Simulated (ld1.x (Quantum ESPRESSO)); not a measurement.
# Pseudopotential generation for bromine: TM, Wu–Cohen, scalar-relativistic.

| Quantity | Value |
| --- | --- |
| Element | Br |
| Generator | ld1.x (Quantum ESPRESSO) 7.5 |
| Type | norm-conserving Troullier–Martins (Kleinman–Bylander form) |
| Functional | Wu–Cohen |
| Relativity | scalar-relativistic |
| Frozen core | [Ar] |
| Valence charge | 17 |
| Reference configuration | 3d10 4s2 4p4.5 (charge +0.5) |
| Partial waves | 4s (bound): rc 1.15 bohr; 4p (bound): rc 1.25 bohr; 3d (bound): rc 0.75 bohr |
| Local potential | the d channel |
| Core correction | a·sin(br)/r model core inside 0.65 bohr |

Problem. Does the generator finish with these settings?

Solution. Yes, a potential is produced and its reference levels are reproduced.

Problem. Estimate the cutoffs (Ry, on a coarse ladder) from which the occupation-weighted sum of valence levels, in a spherical-Bessel basis at the reference potential, stays within 10 and 1 mRy of its value at 400 Ry.

Solution. over 300 Ry and over 300 Ry.

Problem. What does a ghost test show?

Solution. Ghost states, extra bound levels that the all-electron valence spectrum of the same l lacks: s at -739.0 eV, p at -320.2 eV. A true bound ghost makes a file unfit for plane-wave use.

Problem. Which valence shell sets the plane-wave cutoff?

Solution. 3d: its level needs over 300 Ry to come within 1 mRy, against 120 Ry for 4s.

Problem. Tests: 3d10 4s2 4p5; 3d10 4s2 4p4; 3d10 4s2 4p3; 3d9 4s2 4p6; 3d10 4s1 4p6; 3d10 4s2 4p2; 3d9 4s2 4p5. Which has the largest error in its energy relative to the reference configuration, and how large is it?

Solution. 3d9 4s2 4p6, with -578 meV (all-electron minus pseudo) on +59.25 eV.

Time and hardware: the calculation behind this took 1.9 s of wall time on one thread (processor not recorded).
